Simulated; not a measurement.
Z-matrix (Å, degrees):
```
In
H 1 1.7305
H 1 1.7305 2 120.00
H 1 1.7305 2 120.00 3 180.00
```
Charge +1, spin multiplicity 2.

These are the program with frozen-core CCSD(T)/def2-TZVPP // B3LYP-D3(BJ)/def2-TZVP values and carry that method's errors. The geometry is that of the parent before the electron was removed.

```yaml
HF energy: -190.54903 Ha
MP2 correlation energy: -0.27634 Ha
```

Question: Estimate the CCSD correlation energy, the (T) correction, the total energy and the T1 diagnostic.

Answer: 
The CCSD correlation energy is -0.29039 Ha. The (T) correction is -0.00755 Ha, the CCSD(T) total energy is -190.84697 Ha and the T1 diagnostic is 0.024.
